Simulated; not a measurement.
`C[O][SnH]([SH])[Cl]` + H–F → `[F][SnH]([SH])[Cl]` + CH₃OH  (ligand exchange at the Sn–O bond)

Gas-phase electronic energies from the program, PBE0-D4/def2-TZVP geometries. CBS: MP2 limit from def2 TZ/QZ plus the TZ coupled-cluster correction, frozen cores. This one scheme is used for every species. DFT in def2-TZVPP. Elements past krypton have def2 core potentials. For Sn outer-core shells are correlated without core-valence functions, which leaves a few kJ/mol of doubt a bond. Each species was taken in one conformer, which may not be the lowest.

(1) Is it downhill or uphill in electronic energy at CCSD(T)/CBS, and by how much? (An estimate is asked.)

(2) What do these levels give: revPBE-D4, PBE0-D4, r2SCAN0, BHLYP, MP2/CBS(def2), CCSD/CBS(def2)? (Estimate.)

Largest T1 diagnostic among the species: 0.013.

## Answers

(1) The program gave: Downhill: ΔE = -0.23 eV.

(2) Computed: revPBE-D4 -0.29, PBE0-D4 -0.31, r2SCAN0 -0.36, BHLYP -0.43, MP2/CBS(def2) -0.17, CCSD/CBS(def2) -0.26 eV.

In def2-TZVPP, CCSD(T) changes the Hartree–Fock value by +0.24 eV (the triples alone add +0.04 eV) and MP2 changes it by +0.29 eV. Leaving LDA and LC-ωPBE aside and taking each functional with its dispersion term where it has one, the values, not all of them listed here, spread over 0.11 eV, from B97M-V to PBE-QIDH. LDA lies +0.11 eV from PBE without D4.

Wall times of runs on species here (2 to 10 atoms): revPBE-D4/def2-TZVPP single point (4 runs), 0.15 to 2 s each; PBE0-D4/def2-TZVP vibrational analysis (4 runs), 1.2 s to 2.4 min each. They ran on 2 to 4 threads of AMD EPYC 7R13 (where recorded). Some hosts were shared, so the times are rough. The program was a development build.
